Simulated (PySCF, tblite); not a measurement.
Isomers of C3H9NSi. Computed values, GFN2-xTB/tblite, gas phase, harmonic and unscaled. Errors from tens to a few hundred cm⁻¹ against measured bands are possible. Modes of hydrogen on silicon can be 10 to 20 % off. One conformer each.

Electronic energies: PBE0/pcSseg-1 single points on the GFN2-xTB geometries (PySCF, gas phase).

| SMILES | electronic energy, lowest = 0 (kcal/mol) |
| --- | --- |
| C=CCN[SiH3] | 23.3 |
| C=N[SiH2]CC | 16.6 |
| N[SiH]1CCC1 | 0.0 |
| C/C=N/[SiH2]C | 6.1 |

How do GFN2-xTB zero-point energies change the relative energies?

| SMILES | ZPE (kcal/mol) | of it from modes above 1550 cm⁻¹ | electronic (kcal/mol) | with ZPE, lowest = 0 (kcal/mol) | lowest mode (cm⁻¹) | rings |
| --- | --- | --- | --- | --- | --- | --- |
| N[SiH]1CCC1 | 72.4 | 39.0 | 0.0 | 0.0 | 77 | 1 |
| C/C=N/[SiH2]C | 68.9 | 38.9 | 6.1 | 2.6 | 79 | 0 |
| C=N[SiH2]CC | 69.4 | 38.7 | 16.6 | 13.5 | 48 | 0 |
| C=CCN[SiH3] | 68.3 | 38.5 | 23.3 | 19.2 | 51 | 0 |

The zero-point energies span 4.1 kcal/mol, from `C=CCN[SiH3]` to `N[SiH]1CCC1`. The order is unchanged.

And how do the electronic energies of GFN2-xTB itself compare?

`N[SiH]1CCC1` 5.7; `C/C=N/[SiH2]C` 0.0; `C=N[SiH2]CC` 10.0; `C=CCN[SiH3]` 4.3 kcal/mol, lowest = 0. Against the energies above, taken from the same isomer `N[SiH]1CCC1`, the largest difference is 24.7 kcal/mol.

What do entropy and thermal enthalpy add at 298.15 K and 1 bar (rigid rotor, harmonic oscillator, one conformer each)?

```
       SMILES  point group  symmetry number  S (cal/(mol K))  H − H(0) (kcal/mol)  ZPE + H − H(0) − TS (kcal/mol)
  N[SiH]1CCC1           C1                1             80.6                 4.95                            53.4
C/C=N/[SiH2]C           C1                1             87.2                 5.73                            48.7
  C=N[SiH2]CC           C1                1             86.1                 5.52                            49.2
  C=CCN[SiH3]           C1                1             85.7                 5.42                            48.2
```

Wall times with 14 atoms in the input: PBE0/pcSseg-1 NMR shielding in PySCF (4 runs), 12 to 24 s each. They ran on one thread of Arm Neoverse N1 or Arm Neoverse V1 (where recorded). The times give a sense of scale. Some hosts were shared with other jobs, which can slow a run.
